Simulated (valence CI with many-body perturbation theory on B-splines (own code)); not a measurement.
**Sensitivity of CI+MBPT for Pa77+**

Calculated by relativistic CI+MBPT: four valence electrons over a frozen Dirac-Fock core [Ne], radial functions for each j: 6 s, 6 p, 5 d, 3 f, 1 g, with the one-electron correlation potential Σ1, the two-electron term Σ2, the three-electron term Σ3, Breit, model QED; selected CI, second order for the rest, scaled by the run's own slope (own B-spline code, finite nucleus).

The last digits are not significant, and no measured levels were compared; by estimate large intervals hold to a few tenths of a per cent, small ones and those within an open d or f shell to about a per cent.

The reference run has the lowest level (3s^2 3p1/2^2) J=0 and an ionisation energy of 11098.6 eV. Its largest variational space holds 10000 state functions.

Levels are named by their leading jj configuration (3d3/2^4 stands for four electrons in 3d with j = 3/2), which in mixed levels can hold well under half, so a name can repeat and another be missing.

| Level | Reference (cm⁻¹) | Shift (cm⁻¹) |
| --- | --- | --- |
| (3s^2 3p1/2 3p3/2) J=1 | 7855160 | +5.7 |
| (3s^2 3p1/2 3p3/2) J=2 | 7947140 | +5.5 |
| (3s 3p1/2^2 3p3/2) J=2 | 9793220 | -10 |
| (3s 3p1/2^2 3p3/2) J=1 | 10046100 | -36 |
| (3s^2 3p1/2 3d3/2) J=2 | 10162800 | -119 |
| (3s^2 3p1/2 3d3/2) J=1 | 10680800 | -92 |
| (3s^2 3p1/2 3d5/2) J=2 | 12079200 | -97 |
| (3s^2 3p1/2 3d5/2) J=3 | 12102200 | -98 |
| (3s 3p1/2^2 3d3/2) J=1 | 12149900 | -133 |
| (3s 3p1/2^2 3d3/2) J=2 | 12231500 | -133 |
| (3s 3p1/2^2 3d5/2) J=3 | 14018100 | -111 |
| (3s 3p1/2^2 3d5/2) J=2 | 14168500 | -111 |

The ionisation energy moves by +0.0035 eV.

(1) Which of these changes was made?
A. highest l in the core sums 6 → 5
B. three-electron term on → off
C. Breit term on → off

## Answers

(1) A. highest l in the core sums 6 → 5.

Cost: 4 timed runs behind this took 16 to 17 s of wall time each, on one thread of Intel Xeon Platinum 8259CL (Skylake/Cascade Lake). The hosts were shared with other jobs.
